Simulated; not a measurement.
The multiplicity was assumed; other spin states weren't computed. The geometry has Ih symmetry (within 0.05 Å) and had no frequency check at the DFT level, so a distortion to lower symmetry isn't ruled out.

Species: Al12Ge (charge 0, multiplicity 1).

Computed with B3LYP-D3(BJ)/def2-SVP. No frequencies were computed at this level.

Input:
```yaml
crystal:
  periodic: [false, false, false]
  atoms:
    - { symbol: Ge, position_ang: [-0.000013, 0.000023, -0.00002] }
    - { symbol: Al, position_ang: [-1.235819, 1.939149, 1.09061] }
    - { symbol: Al, position_ang: [0.821648, 2.327884, -0.619426] }
    - { symbol: Al, position_ang: [-0.774663, -2.339705, 0.634266] }
    - { symbol: Al, position_ang: [1.553162, -1.346157, 1.501043] }
    - { symbol: Al, position_ang: [-1.528207, 1.388856, -1.487552] }
    - { symbol: Al, position_ang: [1.268852, 1.2992, 1.783297] }
    - { symbol: Al, position_ang: [-0.753059, -0.337584, 2.408496] }
    - { symbol: Al, position_ang: [1.189754, -1.958878, -1.106516] }
    - { symbol: Al, position_ang: [-1.300043, -1.259933, -1.789103] }
    - { symbol: Al, position_ang: [0.753745, 0.339123, -2.408079] }
    - { symbol: Al, position_ang: [2.502034, 0.258016, -0.385604] }
    - { symbol: Al, position_ang: [-2.497486, -0.310086, 0.378388] }
basis:
  gaussian: { orbitals: def2-svp }
hamiltonian:
  xc: b3lyp
  dispersion: d3bj
relax:
  max_steps: 150
```

Output:

```
Functional definition: B3LYP
2333 factors; integrals over basis functions are off by at most 3.7e-4 eV
mean field evaluation 1: about -135643.6033 eV, gradient 6.4e1 eV
mean field evaluation 2: about -135559.0643 eV, gradient 1.6e2 eV
mean field evaluation 4: about -135657.7467 eV, gradient 8.8e0 eV
mean field evaluation 8: about -135657.8070 eV, gradient 9.0e-1 eV
mean field evaluation 16: about -135657.8102 eV, gradient 3.4e-5 eV
mean field -135657.81019687 eV, -4985.3325725687 hartree, gradient 3.4e-5 eV, S^2 0.000000; 0 other end points of the search recorded, 0 dependent functions left out
reference -135657.81048707 eV, -4985.3325832334 hartree; 94, 94 occupied and 154, 154 virtual orbitals, 2333 factors
relax step   1: F+E_penalty+E_count = -135660.63343964 eV  Δ(F+E_penalty+E_count) = +0.000e0 eV  max|allowed force component| = 1.284e0 eV/Å  Δτ_max = 0.0000 Å  (31 SCF iters, accepted)
these checks for a lower state are left out or cut short: starts, cluster_reference, orbital_swaps, neighbouring_geometries, increment
2333 factors; integrals over basis functions are off by at most 3.8e-4 eV
mean field -135658.87494511 eV, -4985.3717013449 hartree, gradient 1.4e-5 eV, S^2 0.000000; 0 other end points of the search recorded, 0 dependent functions left out
reference -135658.87524175 eV, -4985.3717122461 hartree; 94, 94 occupied and 154, 154 virtual orbitals, 2333 factors
relax step   2: F+E_penalty+E_count = -135661.55324179 eV  Δ(F+E_penalty+E_count) = -9.198e-1 eV  max|allowed force component| = 1.560e-1 eV/Å  Δτ_max = 0.1114 Å  (36 SCF iters, accepted)
these checks for a lower state are left out or cut short: starts, cluster_reference, orbital_swaps, neighbouring_geometries, increment
2333 factors; integrals over basis functions are off by at most 3.7e-4 eV
mean field -135658.92118011 eV, -4985.3734004498 hartree, gradient 3.0e-5 eV, S^2 0.000000; 0 other end points of the search recorded, 0 dependent functions left out
reference -135658.92147768 eV, -4985.3734113852 hartree; 94, 94 occupied and 154, 154 virtual orbitals, 2333 factors
relax step   3: F+E_penalty+E_count = -135661.57205998 eV  Δ(F+E_penalty+E_count) = -1.882e-2 eV  max|allowed force component| = 1.496e-2 eV/Å  Δτ_max = 0.0223 Å  (33 SCF iters, accepted)
these checks for a lower state are left out or cut short: starts, cluster_reference, orbital_swaps, neighbouring_geometries, increment
2333 factors; integrals over basis functions are off by at most 3.7e-4 eV
mean field evaluation 32: about -135658.9198 eV, gradient 2.7e-5 eV
mean field -135658.91979353 eV, -4985.3733494939 hartree, gradient 3.6e-5 eV, S^2 0.000000; 0 other end points of the search recorded, 0 dependent functions left out
reference -135658.92009104 eV, -4985.3733604272 hartree; 94, 94 occupied and 154, 154 virtual orbitals, 2333 factors
relax step   4: F+E_penalty+E_count = -135661.57301236 eV  Δ(F+E_penalty+E_count) = -9.524e-4 eV  max|allowed force component| = 1.762e-3 eV/Å  Δτ_max = 0.0180 Å  (31 SCF iters, accepted)
2333 factors; integrals over basis functions are off by at most 3.7e-4 eV
mean field -135658.91979353 eV, -4985.3733494939 hartree, gradient 3.6e-5 eV, S^2 0.000000; 1 other end points of the search recorded, 0 dependent functions left out
reference -135658.92009104 eV, -4985.3733604272 hartree; 94, 94 occupied and 154, 154 virtual orbitals, 2333 factors
Total energy: -135661.57330987 eV, -4985.4708644207 hartree
Atom 0 at    -0.000012    -0.000015    -0.000014 Å, force     0.000036     0.000043    -0.000023 eV/Å
Atom 1 at    -1.279628     2.047806     1.152415 Å, force     0.001480     0.000818     0.000533 eV/Å
Atom 2 at     0.843685     2.452860    -0.656297 Å, force    -0.001536     0.000552    -0.000485 eV/Å
Atom 3 at    -0.834310    -2.455291     0.659251 Å, force    -0.001628     0.000250    -0.000529 eV/Å
Atom 4 at     1.623078    -1.433546     1.571506 Å, force    -0.000674    -0.001540    -0.000485 eV/Å
Atom 5 at    -1.618101     1.442132    -1.568812 Å, force    -0.000999    -0.001363    -0.000433 eV/Å
Atom 6 at     1.347999     1.349626     1.876278 Å, force     0.001168    -0.001231     0.000221 eV/Å
Atom 7 at    -0.791880    -0.355408     2.530946 Å, force    -0.000093    -0.000049     0.000057 eV/Å
Atom 8 at     1.270392    -2.051766    -1.155635 Å, force     0.001616     0.000508     0.000551 eV/Å
Atom 9 at    -1.354254    -1.341783    -1.877454 Å, force     0.000931    -0.001426     0.000168 eV/Å
Atom 10 at     0.791999     0.355651    -2.530900 Å, force     0.000037    -0.000042    -0.000065 eV/Å
Atom 11 at     2.629047     0.293434    -0.401327 Å, force     0.000015     0.001762     0.000305 eV/Å
Atom 12 at    -2.628110    -0.303793     0.399843 Å, force    -0.000352     0.001717     0.000186 eV/Å
Dipole moment:     0.000006     0.000011    -0.000000 e Å
```

Cost: very roughly 6 core-minutes.
